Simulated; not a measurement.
Tc2+, configuration [Kr] 4d5 (the NIST ground configuration).

All-electron calculation, scalar-relativistic Kohn-Sham, PBE, spin-unpolarised, spherical densities, finite nucleus; Fermi nuclear charge, rms radius 4.4112 fm. Program: a radial shooting solver on a logarithmic mesh with Libxc functionals.

Energy parts (eV):
total: -116592.146
kinetic: 120387.422
electron-nucleus: -280323.283
Hartree: 46822.275
exchange-correlation: -3478.560

Orbitals (lengths in bohr, moments of r in powers of bohr):
| orbital | occ. | eigenvalue (eV) | <1/r> |
|---|---|---|---|
| 1s | 2 | -20884.38 | 44.70 |
| 2s | 2 | -2993.485 | 10.09 |
| 2p | 6 | -2680.873 | 9.794 |
| 3s | 2 | -534.8275 | 3.480 |
| 3p | 6 | -432.1868 | 3.312 |
| 3d | 10 | -266.0750 | 3.082 |
| 4s | 2 | -89.6116 | 1.291 |
| 4p | 6 | -61.5890 | 1.149 |
| 4d | 5 | -22.5014 | 0.8221 |
| 5s | 0 | -18.4114 | 0.4529 |
| 5p | 0 | -13.0964 | 0.3733 |

The highest occupied level is 4d at -22.501 eV. The electron density at the nucleus is 1.022e+05 e/bohr^3 (large components only). Summed over all electrons, <r^2> = 31.29 bohr^2, which gives a Langevin (diamagnetic) susceptibility term of -24.8 x 10^-6 cm^3/mol. For comparison, the ionisation energy in NIST's Atomic Spectra Database is 29.550 eV (semi-empirical). In exact Kohn-Sham theory the highest level is minus the ionisation energy, but local and semilocal functionals leave it too shallow, through self-interaction and a potential that decays too fast; potentials with the right tail come closer. The density falls to 0.001 e/bohr^3 at r = 3.55 bohr.

Beside tabulated values, note that spin-unpolarised runs miss the spin-polarisation part of the exchange energy of open shells.

Time and hardware: the run behind this took 0.15 s of wall time on one thread (processor not recorded).
